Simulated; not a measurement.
Species: Mt I. Configuration: [Rn] 5f14 6d7 7s2 (a chosen configuration; the ground configuration is not known). All-electron calculation, non-relativistic Kohn-Sham, TPSS, spin-polarised, spherical densities, point nucleus; open shells are filled with parallel spins first (spin-orbit coupling, left out, can overturn this in heavy ions); meta-GGA in the generalised Kohn-Sham scheme; relativity is left out, which matters for an element this heavy. Program: a radial shooting solver on a logarithmic mesh with Libxc functionals.

Local quantities along the radius. ELF = 1/(1 + alpha^2) is the electron localisation function; alpha = (tau - tau_W)/tau_unif compares the Pauli kinetic energy density with that of the uniform gas (summed over spins); -r V(r) is the screened charge that the Kohn-Sham potential of spin up presents (atomic units); r v_xc is r times the local exchange-correlation potential of spin up (hartree bohr, multiplicative part alone).

| r (bohr) | ELF | alpha | -r V(r) | r v_xc |
|---|---|---|---|---|
| 0.0004619 | 0.999 | 0.02385 | 108.8 | -0.1962 |
| 0.0006361 | 0.999 | 0.02510 | 108.7 | -0.2076 |
| 0.000883 | 0.999 | 0.02698 | 108.5 | -0.2233 |
| 0.001216 | 0.999 | 0.02975 | 108.2 | -0.2437 |
| 0.001675 | 0.999 | 0.03404 | 107.9 | -0.2702 |
| 0.002325 | 0.998 | 0.04124 | 107.4 | -0.3049 |
| 0.003201 | 0.997 | 0.05343 | 106.7 | -0.3469 |
| 0.004409 | 0.994 | 0.07631 | 105.8 | -0.3974 |
| 0.00612 | 0.984 | 0.1258 | 104.6 | -0.4566 |
| 0.008428 | 0.945 | 0.2412 | 103.0 | -0.5174 |
| 0.01161 | 0.777 | 0.5353 | 100.9 | -0.5627 |
| 0.01611 | 0.433 | 1.145 | 98.04 | -0.5409 |
| 0.02219 | 0.356 | 1.346 | 94.56 | -0.6044 |
| 0.0308 | 0.597 | 0.8221 | 90.13 | -0.8065 |
| 0.04242 | 0.692 | 0.6671 | 84.73 | -0.9510 |
| 0.05841 | 0.472 | 1.058 | 78.10 | -0.9173 |
| 0.08109 | 0.454 | 1.096 | 70.31 | -1.070 |
| 0.1117 | 0.655 | 0.7251 | 61.79 | -1.312 |
| 0.1538 | 0.412 | 1.195 | 52.34 | -1.197 |
| 0.2135 | 0.551 | 0.9020 | 42.61 | -1.446 |
| 0.294 | 0.672 | 0.6986 | 33.45 | -1.547 |
| 0.4049 | 0.243 | 1.765 | 24.91 | -1.205 |
| 0.562 | 0.696 | 0.6613 | 17.48 | -1.641 |
| 0.774 | 0.516 | 0.9682 | 11.29 | -1.422 |
| 1.066 | 0.392 | 1.246 | 7.053 | -1.307 |
| 1.48 | 0.639 | 0.7511 | 4.239 | -1.362 |
| 2.038 | 0.424 | 1.166 | 2.433 | -1.129 |
| 2.806 | 0.272 | 1.634 | 1.431 | -0.9122 |
| 3.895 | 0.419 | 1.177 | 0.8831 | -0.7321 |
| 5.364 | 0.606 | 0.8056 | 0.5209 | -0.4926 |
| 7.387 | 0.684 | 0.6791 | 0.3759 | -0.3732 |
| 10.26 | 0.565 | 0.8767 | 0.1592 | -0.1591 |

On this mesh the ELF has minima near r = 0.019, 0.069, 0.18, 0.40, 0.91, 2.8 bohr, which separate the shells, and maxima near 0.042 (0.69), 0.11 (0.66), 0.25 (0.70), 0.56 (0.70), 1.5 (0.64), 7.4 (0.68).

Time and hardware: the run behind this needed 0.37 s of wall time on one thread (processor not recorded).
